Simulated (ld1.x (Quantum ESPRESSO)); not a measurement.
Configuration tests for iron (Fe) (PAW)

* Element: iron
* Generator: ld1.x (Quantum ESPRESSO) 7.5
* Type: PAW
* Functional: BP86
* Relativity: scalar-relativistic
* Frozen core: [Ar]
* Valence charge: 8
* Reference configuration: 3d6.5 4s1.5 4p0
* Partial waves: 4s (bound): rcut 1.95, rcutus 2.60 bohr; 4s channel at 0.45 Ry: rcut 1.95, rcutus 2.60 bohr; 4p (bound, empty): rcut 1.85, rcutus 2.45 bohr; 4p channel at 0.7 Ry: rcut 1.85, rcutus 2.45 bohr; 3d (bound): rcut 1.00, rcutus 1.20 bohr; 3d channel at 4.15 Ry: rcut 1.00, rcutus 1.20 bohr
* Local potential: all-electron potential smoothed inside 2.40 bohr (lloc = -1)
* Core correction: a·sin(br)/r model core, default radius (ld1.x builds one for every PAW set, though the input has nlcc=.false.)
* Augmentation charge: PSQ, inside the norm-conserving radii

Energies are relative to the spin-unpolarised reference configuration 3d6.5 4s1.5 4p0; without spin polarisation the order of configurations can differ from experiment. The frozen-core shift is the all-electron ΔE with the core orbitals held at their reference shape minus the fully relaxed ΔE.

```
valence configuration  charge  ΔE all-electron (eV)  error AE − PS (meV)  frozen-core shift (meV)
          3d6 4s2 4p0       0                 0.714                  -20                      +21
          3d6 4s1 4p0      +1                 9.636                  -15                      +18
          3d6 4s0 4p0      +2                25.943                  -10                      +24
          3d7 4s1 4p0       0                -0.051                  -13                      +15
        3d6 4s1.5 4p0    +0.5                 4.289                  -17                      +19
          3d5 4s2 4p0      +1                15.065                 -262                     +321
          3d6 4s0 4p2       0                 9.241                  -22                      +22
```

Levels in the configuration 3d6 4s2 4p0:

| level | all-electron (eV) | pseudo (eV) |
| --- | --- | --- |
| 3d | -7.647 | -7.740 |
| 4s | -5.460 | -5.468 |

Time and hardware: the calculation behind this took 6.6 s (wall time) on one thread (processor not recorded).
